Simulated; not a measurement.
Reactions of `C=NC[TeH]`.

Isolated molecules relaxed with PBE0-D4/def2-TZVP; ΔE leaves out vibrations. CBS: MP2 limit from def2 TZ/QZ plus the TZ coupled-cluster correction, frozen cores. This one scheme is used for every species. Functionals use def2-TZVPP. B3LYP here is the variant with VWN-RPA as its local correlation; programs differ in this. Elements past krypton have def2 core potentials. For Te outer-core shells are correlated without core-valence functions, which leaves a few kJ/mol of doubt a bond. One conformer a species, not always the lowest.

```csv
reaction,B2PLYP (eV),ωB97M-V (eV),PBE-D4 (eV),B3LYP-D4 (eV)
`C=NC[TeH]` + `[SiH3]C(Cl)Cl` → `[SiH3]C(Cl)(Cl)[TeH]` + `C=NC`,0.14,0.10,0.14,0.12
`C=NC[TeH]` + `O[SiH3]` → `C=NCO[SiH3]` + H₂Te,0.33,0.27,0.41,0.32
`C=NC[TeH]` + CH₃NH₂ → `C=NCNC` + H₂Te,0.14,0.07,0.21,0.16
`C=NC[TeH]` + `C=CC` → `C=C(C)[TeH]` + `C=NC`,-0.01,-0.02,0.04,0.01
`C=NC[TeH]` + CH₄ → `CC[TeH]` + `C=N`,0.04,0.00,0.15,0.09
`C=NC[TeH]` + `FCS` → `SC[TeH]` + `C=NCF`,-0.14,-0.17,-0.06,-0.12
`C=NC[TeH]` + `[NH2][AlH][SiH3]` → `[NH2][AlH][SiH2][TeH]` + `C=NC`,-1.00,-1.05,-0.98,-0.98
`C=NC[TeH]` + `N[SiH2][AlH2]` → `N[SiH2][AlH][TeH]` + `C=NC`,-1.66,-1.65,-1.61,-1.60
`C=NC[TeH]` + `O=C(S)O[SiH3]` → `O=C(S)[TeH]` + `C=NCO[SiH3]`,0.53,0.60,0.52,0.51
`C=NC[TeH]` + `FC[SiH3]` → `FC([SiH3])[TeH]` + `C=NC`,0.02,-0.02,0.03,0.02
```

(1) Give the CCSD(T)/CBS values in the same order. (Best estimate.)

Largest T1 diagnostic: 0.016, for `O=C(S)[TeH]`.

## Answers

(1) Computed: 0.06, 0.41, 0.18, -0.02, -0.01, -0.16, -1.03, -1.65, 0.56, -0.01 eV.

Wall times of runs on species here (3 to 13 atoms): PBE0-D4/def2-TZVPP single point (25 runs), 0.25 to 4.3 s each; B3LYP-D4/def2-TZVPP single point (25 runs), 0.35 to 7.5 s each; PBE0-D4/def2-TZVP relaxation (25 runs), 0.85 s to 1.8 min each; PBE0-D4/def2-TZVP vibrational analysis (19 runs), 1.5 s to 4.6 min each. They ran on 2 to 4 threads of various AMD EPYC, Arm Neoverse and Intel Xeon processors (where recorded). Some hosts were shared, so the times are rough. The program was a development build.
